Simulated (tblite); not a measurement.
Species: C5H8F2SSi.
Geometry (GFN2-xTB, Å), atoms numbered from 1 in this order:
```
atom  x, y, z in Å
F1     3.275   -0.136   -1.073
C2     1.971   -0.169   -0.749
C3     1.432    0.672    0.126
F4     2.223    1.581    0.746
C5     0.030    0.710    0.594
Si6   -0.488   -0.853    1.628
C7    -1.416   -1.064   -0.030
C8    -1.092    0.385   -0.417
S9    -0.718    0.576   -2.200
H10    1.423   -0.922   -1.287
H11   -0.118    1.682    1.065
H12   -1.328   -0.516    2.774
H13    0.592   -1.784    1.921
H14   -2.479   -1.291   -0.036
H15   -0.932   -1.768   -0.705
H16   -1.946    1.034   -0.219
H17   -0.437    1.875   -2.147
```

All values are computed: GFN2-xTB (tblite) harmonic vibrations without scaling, gas phase. The method is semi-empirical: single wavenumbers can be off by several per cent or more. Modes of hydrogen on silicon and sulfur can be 10 to 20 % off. One conformer, not necessarily the lowest.

Harmonic wavenumbers (cm⁻¹): 37.9, 73.1, 102.9, 140.7, 174.5, 203.2, 246.5, 284.4, 319.2, 368.6, 442.6, 454.4, 491.1, 561.4, 606.8, 637.9, 670.2, 707.8, 739.2, 745.1, 762.9, 799.0, 822.6, 887.6, 990.8, 1040.6, 1062.4, 1091.1, 1124.4, 1172.0, 1188.6, 1213.3, 1237.2, 1259.6, 1323.2, 1463.6, 1720.3, 2295.5, 2334.9, 2441.7, 2955.4, 2977.9, 3000.4, 3022.7, 3126.5.

A = 1297, B = 968.7, C = 697.6 MHz; mass 166.008 u (most abundant isotopes); point group C1, symmetry number 1.

What is the zero-point energy?

Half the sum of the wavenumbers: 24661 cm⁻¹ = 70.51 kcal/mol.

What is S at 350 K and 1 bar for an ideal gas of classical rigid rotors and harmonic oscillators?

Translation 42.05, rotation 30.76, vibration 37.78: S = 110.6 cal/(mol K).

And Cp and H(350 K) − H(0)?

Cp = 46.81 cal/(mol K), of which vibrations give 38.86 (their classical limit is 45 R = 89.4); H(350 K) − H(0) = 9.73 kcal/mol without the zero-point energy, 6.95 from vibrations.

Blend soft modes into free rotors: weight 1/[1 + (100 cm⁻¹/ν̃)⁴] for the oscillator and the rest for a rotor with moment μB/(μ + B), μ = h/(8π²ν), B = 10⁻⁴⁴ kg m². What vibrational entropy results?

34.85 cal/(mol K) in place of 37.78, which changes −T·S at 350 K by +1.03 kcal/mol.

Which modes carry the vibrational entropy at 350 K?

37.9 cm⁻¹: 5.68; 73.1 cm⁻¹: 4.38; 102.9 cm⁻¹: 3.71; 140.7 cm⁻¹: 3.10; 174.5 cm⁻¹: 2.69; 203.2 cm⁻¹: 2.40 cal/(mol K); the other 39 give 15.81 together.

What must be added to the electronic energy to get the Gibbs energy at 350 K and 1 bar?

ZPE + [H(350 K) − H(0)] − T·S = 70.51 + 9.73 − 38.71 = 41.53 kcal/mol.

How do the functions run with temperature in this model?

| T (K) | S (cal/(mol K)) | Cp (cal/(mol K)) | H − H(0) (kcal/mol) | G − H(0) (kcal/mol) | ln q(vib) |
| --- | --- | --- | --- | --- | --- |
| 150 | 81.1 | 25.2 | 2.46 | -9.70 | 3.30 |
| 250 | 96.6 | 36.6 | 5.55 | -18.60 | 6.15 |
| 298.15 | 103.5 | 41.7 | 7.44 | -23.42 | 7.53 |
| 400 | 117.1 | 51.2 | 12.19 | -34.67 | 10.44 |
| 600 | 140.6 | 64.2 | 23.83 | -60.51 | 15.95 |
| 900 | 169.0 | 75.8 | 45.00 | -107.12 | 23.48 |

q(vib) and H(0) count from the zero-point level.

Hindered rotation and anharmonicity are outside this model. Other conformers, if any are populated, would add a mixing term that is left out. The structure is chiral; the term R ln 2 for an equal mix with its mirror image is left out.

The GFN2-xTB harmonic vibrations run behind this (17 atoms in its input) took 1.3 s of wall time on one thread of Arm Neoverse N1. The host was shared, so the time is rough.
